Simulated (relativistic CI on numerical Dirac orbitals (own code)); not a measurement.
Fr²⁹⁺: computed level list

Computed by Dirac-Coulomb-Breit CI, KLI orbitals optimised for each configuration, model QED (radiative potential, 1s self-energy scaled to tabulated hydrogen-like ionisation energies), unscaled Slater integrals (own radial code, finite nucleus).

Configuration list (outside the closed core [Ar] 3d10): 4s2.4p6.4d10.4f12, 4s2.4p6.4d10.4f11.5s, 4s2.4p6.4d9.4f13, 4s2.4p6.4d10.4f10.5s2, 4s2.4p6.4d10.4f11.5p, 4s2.4p6.4d10.4f10.5s.5p, 4s2.4p6.4d8.4f14, 4s2.4p6.4d10.4f10.5p2, 4s2.4p6.4d10.4f11.5d, 4s2.4p6.4d10.4f10.5s.5d, 4s2.4p5.4d10.4f13, 4s2.4p6.4d9.4f11.5s2, 4s2.4p6.4d9.4f12.5s, 4s2.4p6.4d10.4f11.5f, 4s2.4p6.4d10.4f11.6s, 4s.4p6.4d10.4f13, 4s2.4p6.4d9.4f12.5p, 4s2.4p6.4d10.4f11.6p, 4s2.4p4.4d10.4f14, 4s2.4p6.4d8.4f13.5s, 4s2.4p6.4d10.4f11.5g, 4s2.4p6.4d10.4f11.6d, 4s2.4p6.4d10.4f11.7s, 4s2.4p5.4d9.4f14, 4s2.4p6.4d10.4f11.6g, 4s2.4p5.4d10.4f12.5s, 4p6.4d10.4f14, 4s.4p6.4d10.4f11.5s2, 4s.4p6.4d9.4f14, 4s.4p6.4d9.4f13.5s, 4s.4p6.4d10.4f12.5s, 4s2.4p4.4d10.4f13.5s, 4s.4p5.4d10.4f14, 4s.4p5.4d10.4f13.5s, 4s.4p6.4d10.4f12.6s. Levels of other configurations are missing.

The lowest level is 4s2.4p6.4d10.4f12 3H_6, with 97 % of that term; Hund's rules for 4s2.4p6.4d10.4f12 give 3H with J = 6, in agreement.

| No. | Configuration | Term | J | E (eV) | % | Lifetime (s) | jj configuration (%) |
| --- | --- | --- | --- | --- | --- | --- | --- |
| 1 | 4s2.4p6.4d10.4f12 | 3H | 6 | 0.000 | 97 |  | 4f7/2^6 (96) |
| 2 | 4s2.4p6.4d10.4f12 | 3F | 4 | 1.437 | 60 | 1.44e+04 | 4f7/2^6 (100) |
| 3 | 4s2.4p6.4d10.4f12 | 1D | 2 | 6.053 | 50 | 1.84e+01 | 4f7/2^6 (91) |
| 4 | 4s2.4p6.4d10.4f12 | 3H | 5 | 7.486 | 100 | 1.73e-04 | 4f5/2^5 4f7/2^7 (100) |
| 5 | 4s2.4p6.4d10.4f12 | 3F | 4 | 9.048 | 35 | 4.13e-04 | 4f5/2^5 4f7/2^7 (98) |
| 6 | 4s2.4p6.4d10.4f12 | 3F | 3 | 9.518 | 100 | 2.23e-04 | 4f5/2^5 4f7/2^7 (100) |
| 7 | 4s2.4p6.4d10.4f12 | 3P | 0 | 13.538 | 75 | 4.71e-01 | 4f7/2^6 (89) |
| 8 | 4s2.4p6.4d10.4f12 | 3P | 2 | 13.898 | 56 | 2.60e-04 | 4f5/2^5 4f7/2^7 (80) |
| 9 | 4s2.4p6.4d10.4f12 | 1I | 6 | 15.750 | 97 | 4.45e-04 | 4f5/2^5 4f7/2^7 (96) |
| 10 | 4s2.4p6.4d10.4f12 | 3H | 4 | 16.247 | 63 | 1.11e-04 | 4f5/2^4 4f7/2^8 (98) |
| 11 | 4s2.4p6.4d10.4f12 | 3P | 1 | 17.042 | 100 | 3.24e-04 | 4f5/2^5 4f7/2^7 (100) |
| 12 | 4s2.4p6.4d10.4f12 | 1D | 2 | 21.080 | 49 | 1.00e-04 | 4f5/2^4 4f7/2^8 (87) |
| 13 | 4s2.4p6.4d10.4f12 | 1S | 0 | 32.044 | 75 | 4.15e-05 | 4f5/2^4 4f7/2^8 (89) |
| 14 | 4f11(4I°).5s | 5I° | 8 | 122.162 | 89 |  | 4f7/2^5 5s (89) |
| 15 | 4f11(4I°).5s | 3I° | 7 | 124.104 | 53 | 3.94e-06 | 4f7/2^5 5s (88) |
| 16 | 4f11(4F°).5s | 5F° | 5 | 126.548 | 42 | 2.17e-06 | 4f7/2^5 5s (97) |
| 17 | 4f11(2G°).5s | 3G° | 4 | 127.557 | 24 | 8.40e-07 | 4f7/2^5 5s (95) |
| 18 | 4f11(2H°).5s | 3H° | 6 | 127.581 | 51 | 1.03e-06 | 4f7/2^5 5s (85) |
| 19 | 4f11(2H°).5s | 3H° | 5 | 128.571 | 29 | 6.12e-07 | 4f7/2^5 5s (81) |
| 20 | 4f11(2P°).5s | 3P° | 2 | 128.931 | 37 | 3.32e-07 | 4f7/2^5 5s (93) |
| 21 | 4f11(2D°).5s | 3D° | 1 | 129.605 | 39 | 2.26e-07 | 4f7/2^5 5s (97) |
| 22 | 4f11(4I°).5s | 5I° | 7 | 130.053 | 62 | 3.48e-05 | 4f5/2^5 4f7/2^6 5s (92) |
| 23 | 4f11(4I°).5s | 5I° | 6 | 130.635 | 54 | 1.62e-05 | 4f5/2^5 4f7/2^6 5s (90) |
| 24 | 4f11(2D°).5s | 3D° | 3 | 132.677 | 50 | 5.52e-07 | 4f7/2^5 5s (71) |
| 25 | 4f11(4F°).5s | 5F° | 2 | 133.242 | 30 | 8.83e-07 | 4f7/2^5 5s (67) |
| 26 | 4f11(4F°).5s | 5F° | 4 | 133.338 | 39 | 2.25e-06 | 4f5/2^5 4f7/2^6 5s (87) |
| 27 | 4f11(4F°).5s | 5F° | 5 | 133.608 | 33 | 3.84e-06 | 4f5/2^5 4f7/2^6 5s (90) |
| 28 | 4f11(2F°).5s | 3F° | 4 | 134.408 | 37 | 3.81e-06 | 4f5/2^5 4f7/2^6 5s (45) |
| 29 | 4f11(4G°).5s | 5G° | 6 | 134.420 | 46 | 2.42e-05 | 4f5/2^5 4f7/2^6 5s (88) |
| 30 | 4f11(4G°).5s | 5G° | 5 | 135.168 | 31 | 3.65e-06 | 4f5/2^5 4f7/2^6 5s (76) |
| 31 | 4f11(4S°).5s | 5S° | 2 | 135.364 | 44 | 9.04e-07 | 4f5/2^5 4f7/2^6 5s (84) |
| 32 | 4f11(4F°).5s | 3F° | 3 | 135.391 | 41 | 1.26e-06 | 4f5/2^5 4f7/2^6 5s (50) |
| 33 | 4s2.4p6.4d10.4f11.5s | 3F° | 4 | 135.557 | 27 | 2.05e-06 | 4f5/2^5 4f7/2^6 5s (69) |
| 34 | 4f11(2G°).5s | 3G° | 3 | 135.565 | 49 | 4.98e-07 | 4f5/2^5 4f7/2^6 5s (58) |
| 35 | 4f11(4S°).5s | 3S° | 1 | 136.098 | 43 | 4.99e-07 | 4f5/2^5 4f7/2^6 5s (96) |
| 36 | 4f11(2K°).5s | 3K° | 8 | 136.111 | 75 | 2.01e-04 | 4f5/2^5 4f7/2^6 5s (83) |
| 37 | 4f11(2K°).5s | 3K° | 7 | 136.787 | 45 | 1.17e-06 | 4f5/2^5 4f7/2^6 5s (87) |
| 38 | 4f11(4G°).5s | 5G° | 5 | 136.823 | 38 | 3.77e-06 | 4f5/2^5 4f7/2^6 5s (81) |
| 39 | 4f11(4G°).5s | 3G° | 4 | 137.981 | 33 | 1.64e-06 | 4f5/2^5 4f7/2^6 5s (85) |
| 40 | 4f11(2D°).5s | 3D° | 3 | 138.362 | 44 | 9.84e-07 | 4f5/2^5 4f7/2^6 5s (84) |
| 41 | 4f11(2P°).5s | 3P° | 0 | 138.467 | 82 | 2.36e-07 | 4f5/2^5 4f7/2^6 5s (98) |
| 42 | 4f11(2D°).5s | 1D° | 2 | 138.986 | 27 | 4.38e-07 | 4f5/2^5 4f7/2^6 5s (77) |
| 43 | 4f11(2P°).5s | 3P° | 1 | 139.037 | 53 | 2.93e-07 | 4f5/2^5 4f7/2^6 5s (96) |
| 44 | 4f11(2I°).5s | 3I° | 6 | 139.499 | 28 | 2.46e-06 | 4f5/2^5 4f7/2^6 5s (55) |
| 45 | 4f11(2I°).5s | 3I° | 7 | 139.800 | 54 | 1.03e-06 | 4f5/2^5 4f7/2^6 5s (94) |

Energies count from the lowest computed level; ° marks odd parity; lifetimes are radiative, by E1, M1, E2, M2 decay to levels of this space only; some are left blank where a channel outside the calculation adds to the decay or the decay crosses a small, uncertain gap. Percentages are summed over parent terms; the parents shown are those of the largest component, closed shells are left out there. Filled j subshells are mostly left out of the jj labels.

The mean weight of the leading LS term, summed over parents, in these 45 levels is 53 %, and that of the leading jj configuration (from the same eigenvectors) 86 %, so jj coupling describes them better and the LS labels are nominal.

At this charge energies of transitions that change n are usually good to better than 1 %, and those within a shell (Δn = 0) to a few per cent. Terms inside the open d or f shell come out 10 to 20 % too wide with unscaled integrals.

LS names give the leading component of a level, which can be under half, so a name can repeat, a term be missing and a line seem to break the LS rules.

The run behind this took 26 s of wall time on one thread (processor not recorded).
